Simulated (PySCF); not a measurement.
Isomers C$_{6}$H$_{3}$NO$_{2}$:

A. `N#Cc1cccoc1=O`
B. SMILES C=C1C(C#N)=C1OC=O
C. `N#CC#C/C=C\C(=O)O`

Spectrum 1. ¹H NMR (300 MHz, computed): δ 6.87 (d, 1H), 6.50 (d, 1H), 6.33 (br s, 1H). ¹³C{¹H} NMR (computed): δ 168.8 (C), 146.2 (CH), 130.8 (CH), 111.2 (C), 94.3 (C), 79.8 (C).

Spectrum 2. ¹H NMR (300 MHz, computed): δ 8.17 (s, 1H), 4.54 (m, 1H), 4.37 (m, 1H). ¹³C{¹H} NMR (computed): δ 159.9 (CH), 150.5 (C), 118.8 (C), 112.2 (C), 98.1 (C), 72.1 (CH2).

Spectrum 3. ¹H NMR (300 MHz, computed): δ 7.89 (m, 1H), 7.87 (m, 1H), 6.29 (m, 1H). ¹³C{¹H} NMR (computed): δ 165.4 (CH), 160.9 (C), 158.9 (CH), 119.7 (C), 110.4 (CH), 108.1 (C).

Computational details: shielding tensors at PBE0/pcSseg-1 (GIAO), J: B3LYP/pcJ-1 (spin–dipole term left out of most H,H and C,H couplings), GFN2-xTB structure, in PySCF 2.14 (non-relativistic, one conformer, fast rotation and ring inversion assumed for equivalent nuclei, no solvent).

Scale: TMS for ¹H and ¹³C (reference shieldings calculated alike). Multiplet labels drop J under 1 Hz and among equivalent protons, and merge close values. Unscaled 3J(H,H) run several per cent high. Where no couplings were computed, multiplicities follow the n + 1 count of equivalent neighbours, and m marks all less simple cases (inequivalent or close neighbours, rings, F or P nearby). Acid and N–H amide carbonyl carbons lie up to 10 ppm further downfield in solution (hydrogen bonding). Shifts are as computed. Against solution values, carbons near 30 ppm lie about +3 ppm off and those near 130 ppm about +5 ppm. Of 1211 compounds with measured shifts, 218 miss one by over three times the rms of a fit or turn the order of signals round; such compounds aren't used in these exercises. OH and NH positions are gas-phase values without hydrogen bonding to other molecules.

**Question.** Which spectrum belongs to which compound?

**Answer.** 1–C, 2–B, 3–A.

- Spectrum 1 (C): 6 ¹³C signals; δC 168.8 is a carboxylic acid carbon; δC 146.2 is an α carbon of a C=C–C=O unit.
- Spectrum 2 (B): 6 ¹³C signals; δC 159.9 is an ester carbonyl carbon; δC 150.5 is an alkene carbon bearing oxygen.
- Spectrum 3 (A): 6 ¹³C signals; δC 119.7 is a nitrile carbon; δC 165.4 is a unsaturated ring CH.

Wall-clock times with 12 atoms in the input: PBE0/pcSseg-1 NMR shielding (3 runs), 18 to 20 s each; B3LYP/pcJ-1 indirect spin-spin coupling, 25 s. They ran on one thread (processor not recorded). This isn't a like-for-like benchmark.
